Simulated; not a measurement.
`C[Si](C)(F)F` → `C[SiH](F)CF`  (isomerisation)

Computed with an electronic-structure code on PBE0-D4/def2-TZVP structures; ΔE is electronic, products minus reactants. CBS: MP2 limit from def2 TZ/QZ plus the TZ coupled-cluster correction, frozen cores. DFT in def2-TZVPP. One conformer a species, not always the lowest.

```csv
species,B2PLYP energy (Eh)
`C[Si](C)(F)F`,-569.00870
`C[SiH](F)CF`,-568.90171
```

Work out ΔE.

ΔE = (-568.90171) − (-569.00870) = 0.10699 Eh = +67.1 kcal/mol. CCSD(T)/CBS gives +68.3 kcal/mol.

Largest T1 diagnostic among the species: 0.011.

From PBE to PBE0 (25 % exact exchange), in def2-TZVPP and without D4, ΔE moves by +2.0 kcal/mol.

Wall-clock times of runs on species here: CCSD(T)/def2-TZVPP single point (2 runs), 2.4 to 2.7 min each. They ran on 4 threads of Arm Neoverse V2. Shared hosts; development build.
